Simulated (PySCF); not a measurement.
# C4H9ClSi: full NMR table

| Item | Value |
| --- | --- |
| Formula | C4H9ClSi |
| SMILES | [SiH3][C@H]1C[C@H](Cl)C1 |
| InChI | InChI=1S/C4H9ClSi/c5-3-1-4(6)2-3/h3-4H,1-2H2,6H3/t3-,4- |
| Point group of the computed structure | Cs |
| Degrees of unsaturation | 1 |
| Carbon signals | 3 |
| Proton signals | 5 |

Atom-mapped SMILES (the numbers label the heavy atoms): `[SiH3:1][C@H:2]1[CH2:3][C@H:4]([Cl:5])[CH2:6]1`. Each H is labelled by its parent atom. Ha(C3), Ha(C6) are cis to Si1 on the ring; Hb(C3), Hb(C6) are trans to Si1 on the ring.

- geometry from GFN2-xTB
- PBE0/pcSseg-1 with gauge-including orbitals
- run in PySCF
- equivalent nuclei averaged, non-relativistic Hamiltonian, one computed conformer, no solvent model

Chemical shifts δ = σref − σ; ¹H, ¹³C, ²⁹Si vs TMS, all at this level.

```tsv
carbon	δC, type	δH (multiplicity)	HMBC from (2–3 bonds)	span of the C tensor (ppm)
C2	8.0, CH	1.86 (m)	H(C4), H(Si1), Hb(C3)/Hb(C6), Ha(C3)/Ha(C6)	23
C3/C6	38.5, CH2	Hb(C3) 2.63 (m); Ha(C3) 2.37 (m)	H(C4), H(Si1), Hb(C3)/Hb(C6), Ha(C3)/Ha(C6), H(C2)	52
C4	55.8, CH	4.40 (m)	Hb(C3)/Hb(C6), Ha(C3)/Ha(C6), H(C2)	65
```

Other nuclei:
```tsv
atoms	nucleus	environment	δ (ppm)	σ (ppm)
H(Si1)	¹H	hydrogen on a silicon bonded to C	3.84	27.88
Si1	²⁹Si	silicon bonded to C, 3 H	-63.8	413.0
```

1. Carbon types of the structure: 2 × CH, 2 × CH2, leaving 3 H on heteroatoms.
2. δC 55.8: sp3 CH bonded to Cl; deshielded by the electronegative neighbour.
3. δC 38.5: sp3 CH2 in a ring; aliphatic region, no heteroatom directly attached.
4. δC 8.0: sp3 CH bonded to Si; an electropositive neighbour leaves it electron-rich and shielded.
5. δH 4.40: hydrogen on an sp3 CH bonded to Cl; its carbon carries Cl, an electronegative neighbour.
6. δH 1.86: hydrogen on an sp3 CH bonded to Si.

Carbons that carry Cl, above all several Cl atoms, come out too deshielded, partly because spin–orbit coupling is missing. Shifts are as computed. Against solution values, carbons near 30 ppm lie about +3 ppm off and those near 130 ppm about +5 ppm; carbons on Cl a further +6 ppm. Of 1211 compounds with measured shifts, 218 miss one by over three times the rms of a fit or turn the order of signals round; such compounds aren't used in these exercises. No couplings were computed; multiplicities are counted from neighbouring protons, with m where these are inequivalent, close in shift, in a saturated or five-membered ring or joined by F or P, and br s for small geminal =CH2 splittings.

The PBE0/pcSseg-1 NMR shielding run behind this (15 atoms in its input) needed 24 s (wall time) on one thread of Arm Neoverse V1, with a peak memory of 0.74 GiB. The host was shared, so the time is rough.
